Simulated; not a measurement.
C2H3BFNO (`FC/N=C1/BO1`). The species carries charge 0 and has multiplicity 1.

Z-matrix (Å, degrees):
```
C
N 1 1.414
F 1 1.377 2 115.2
H 1 1.095 2 108.4 3 120.7
H 1 1.095 2 108.4 3 -120.7
C 2 1.233 1 126.7 3 0.0
B 6 1.475 2 170.5 1 180.0
O 6 1.464 2 134.6 1 -0.0
H 7 1.182 6 160.9 2 0.0
```

List the harmonic frequencies (cm⁻¹, unscaled) at PBE0-D4/def2-TZVP. (An estimate is asked.)

The calculation gave: 93, 161, 227, 401, 493, 554, 676, 809, 819, 976, 1067, 1085, 1187, 1289, 1365, 1416, 1487, 1963, 2762, 3054, 3098.

Is this a minimum?

Yes, all 21 modes are real.

Give the ideal-gas thermochemistry at 298.15 K and 1 bar (rigid rotor, harmonic oscillator; point group Cs, symmetry number 1).

Zero-point energy 149.4 kJ/mol; H(298) − E = 167.3 kJ/mol; entropy 321.2 J/(mol·K), of which translation 164.5, rotation 109.4, vibration 47.3; G(298) − E = 71.5 kJ/mol. Modes under 100 cm⁻¹ are hindered rotations or soft bends, so the harmonic entropy is rough.

And at 400, 500, 600, 800 and 1000 K?


```json
{"T (K)": "400", "H − E (kJ/mol)": "177.3", "S (J/mol/K)": "350.0", "G − E (kJ/mol)": "37.3"}
{"T (K)": "500", "H − E (kJ/mol)": "188.9", "S (J/mol/K)": "375.8", "G − E (kJ/mol)": "1.0"}
{"T (K)": "600", "H − E (kJ/mol)": "201.9", "S (J/mol/K)": "399.4", "G − E (kJ/mol)": "-37.7"}
{"T (K)": "800", "H − E (kJ/mol)": "231.0", "S (J/mol/K)": "441.1", "G − E (kJ/mol)": "-121.9"}
{"T (K)": "1000", "H − E (kJ/mol)": "263.2", "S (J/mol/K)": "477.0", "G − E (kJ/mol)": "-213.8"}
```

Wall-clock times of runs on this molecule (9 atoms): PBE0-D4/def2-TZVP relaxation, 12 s; PBE0-D4/def2-TZVP vibrational analysis, 46 s. They ran on 4 threads of AMD EPYC 9R45. The hosts were shared with other jobs. The program was a development build.
